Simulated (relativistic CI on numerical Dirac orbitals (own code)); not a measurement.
Slater and spin-orbit integrals, At⁶¹⁺

These numbers are calculated, not measured: Dirac-Coulomb-Breit CI, orbitals from a KLI potential per configuration, QED by a radiative potential, unscaled Slater integrals (own radial code, finite nucleus).

Slater integrals F^k, G^k are unscaled and averaged over j, outside the closed core [Ne]; ζ comes from projecting the Hamiltonian with its Breit term on Σ l·s of the shell.

- 3s²3p⁶3d⁶: F^2(3d,3d) = 710440, F^4(3d,3d) = 458950, ζ(3d) = 439590 cm⁻¹; <r>(3d) = 0.1438, <r^2>(3d) = 0.02395 (bohr units).
- 3s²3p⁵3d⁷: ζ(3p) = 3.4361e+06, F^2(3d,3d) = 709630, F^4(3d,3d) = 458400, F^2(3p,3d) = 615650, G^1(3p,3d) = 654350, G^3(3p,3d) = 436510, ζ(3d) = 436760 cm⁻¹; <r>(3p) = 0.1595, <r^2>(3p) = 0.02957, <r>(3d) = 0.1439, <r^2>(3d) = 0.024 (bohr units).
- 3s²3p⁴3d⁸: F^2(3p,3p) = 608130, ζ(3p) = 3.4348e+06, F^2(3d,3d) = 708800, F^4(3d,3d) = 457830, F^2(3p,3d) = 615270, G^1(3p,3d) = 654380, G^3(3p,3d) = 436400, ζ(3d) = 433940 cm⁻¹; <r>(3p) = 0.1596, <r^2>(3p) = 0.0296, <r>(3d) = 0.1441, <r^2>(3d) = 0.02405 (bohr units).

**Question.** Give the Racah parameters of the d shell in 3s²3p⁶3d⁶.

**Answer.** B = F²/49 − 5F⁴/441 = 9295 cm⁻¹ and C = 35F⁴/441 = 36424 cm⁻¹.

Averages of the first 10 configurations, taken without configuration mixing, which lowers the lowest level and can move excited configurations by several eV; other configurations of the list can lie among them:

```tsv
Configuration	Parity	States	Average energy above the lowest level (eV)
3s²3p⁶3d⁶	even	210	230.2
3s²3p⁵3d⁷	odd	720	939.7
3s²3p⁴3d⁸	even	675	1659.1
3s3p⁶3d⁷	even	240	1658.3
3p⁶3d⁸	even	45	3099.8
3s3p⁵3d⁸	odd	540	2365.9
3s²3p⁶3d⁵4s	even	504	2769.0
3s²3p⁶3d⁵4p	odd	1512	3043.3
3s²3p⁴3d⁷4s	even	3600	4174.8
3s²3p⁶3d⁵4d	even	2520	3318.5
```

Timing: the calculation behind this took 1.6 s of wall time on one thread (processor not recorded).
